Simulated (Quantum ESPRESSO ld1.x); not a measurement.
Values are calculated unless marked as measured or tabulated.
Species: Fm71+. Configuration: [Ar] 3d10 4s1 (the NIST ground configuration). Code: ld1.x of Quantum ESPRESSO 7.5. Model: Dirac Kohn-Sham, PBEsol, spin-unpolarised, spherical densities, point nucleus.

Unscreened Slater integrals over Kohn-Sham orbitals (cm^-1). Large and small components are both included.

integral           value
F0(4s1/2,4s1/2)   787750
F0(4s1/2,3d5/2)   975340
G2(4s1/2,3d5/2)   100240
F0(4s1/2,3d3/2)   984520
G2(4s1/2,3d3/2)    97609
F0(4s1/2,3p3/2)   955460
G1(4s1/2,3p3/2)   105680
F0(4s1/2,3p1/2)   987100
G1(4s1/2,3p1/2)   103410
F0(3d5/2,3d5/2)  1619000
F2(3d5/2,3d5/2)   835240
F4(3d5/2,3d5/2)   539880
F0(3d5/2,3d3/2)  1654500
F2(3d5/2,3d3/2)   845310
G2(3d5/2,3d3/2)   814090
G4(3d5/2,3d3/2)   525730
F0(3d5/2,3p3/2)  1504900
F2(3d5/2,3p3/2)   716370
G1(3d5/2,3p3/2)   749370
G3(3d5/2,3p3/2)   504030
F0(3d5/2,3p1/2)  1629400
G3(3d5/2,3p1/2)   589500
F0(3d3/2,3d3/2)  1693600
F2(3d3/2,3d3/2)   859520
F0(3d3/2,3p3/2)  1533200
F2(3d3/2,3p3/2)   711660
G1(3d3/2,3p3/2)   721760
G3(3d3/2,3p3/2)   485110
F0(3d3/2,3p1/2)  1666700
G1(3d3/2,3p1/2)   931740
F0(3p3/2,3p3/2)  1440700
F2(3p3/2,3p3/2)   710260
F0(3p3/2,3p1/2)  1540900
G2(3p3/2,3p1/2)   688320
F0(3p1/2,3p1/2)  1677500

The calculation behind this needed 0.61 s of wall time on one thread (processor not recorded).
